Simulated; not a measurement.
Reactions of FGaH₄OSSi (`[OH][Ga]([SH])[SiH2]F`).

Program: an electronic-structure code. Geometries: PBE0-D4/def2-TZVP. ΔE: electronic, gas phase. CBS: MP2 limit from def2 TZ/QZ plus the TZ coupled-cluster correction, frozen cores. This one scheme is used for every species. For Ga, Ge outer-core shells are correlated without core-valence functions, which leaves a few kJ/mol of doubt a bond. Scalar relativity is left out up to krypton. Each species was taken in one conformer, which may not be the lowest. Close contacts that the SMILES don't draw, and that count in the energies: B···O 1.95 Å in `O=CB[SiH2]F`.

Q: Order these by ΔE at CCSD(T)/CBS, lowest first. (An estimate is asked.)
A. `[OH][Ga]([SH])[SiH2]F` + `[OH][AlH2]` → `[OH][Ga]([OH])[SH]` + `F[SiH2][AlH2]`
B. `[OH][Ga]([SH])[SiH2]F` + `[BH2][GeH2][OH]` → `[BH2][GeH2][O][SiH2]F` + `[OH][GaH][SH]`
C. `[OH][Ga]([SH])[SiH2]F` + `NCF` → `FCN[SiH2]F` + `[OH][GaH][SH]`
D. `[OH][Ga]([SH])[SiH2]F` + CH₃OH → `C[O][Ga]([OH])[SH]` + `F[SiH3]`
E. `[OH][Ga]([SH])[SiH2]F` + `C[O][GeH3]` → `F[SiH2][GeH3]` + `C[O][Ga]([OH])[SH]`
F. `[OH][Ga]([SH])[SiH2]F` + `BC=O` → `[OH][GaH][SH]` + `O=CB[SiH2]F`
G. `[OH][Ga]([SH])[SiH2]F` + `[SiH3]CBS` → `F[SiH2]BC[SiH3]` + `[OH][Ga]([SH])[SH]`
H. `[OH][Ga]([SH])[SiH2]F` + H₂ → `[OH][GaH][SH]` + `F[SiH3]`

A: B (-122.2 kJ/mol), C (-57.3 kJ/mol), D (-44.5 kJ/mol), E (-32.9 kJ/mol), H (-11.2 kJ/mol), F (+20.2 kJ/mol), G (+35.8 kJ/mol), A (+105.4 kJ/mol).

Largest T1 diagnostic: 0.021, for `BC=O`.

Wall times of runs on species here (2 to 13 atoms): PBE0-D4/def2-TZVP relaxation (20 runs), 0.15 s to 3 min each on 2 to 4 threads, plus one NVIDIA H100 GPU for one of the runs; PBE0-D4/def2-TZVP vibrational analysis (15 runs), 0.15 s to 3.5 min each on 2 to 4 threads. They ran on various AMD EPYC, Arm Neoverse and Intel Xeon processors (where recorded). Some hosts and some GPUs were shared with other jobs. The program was a development build.
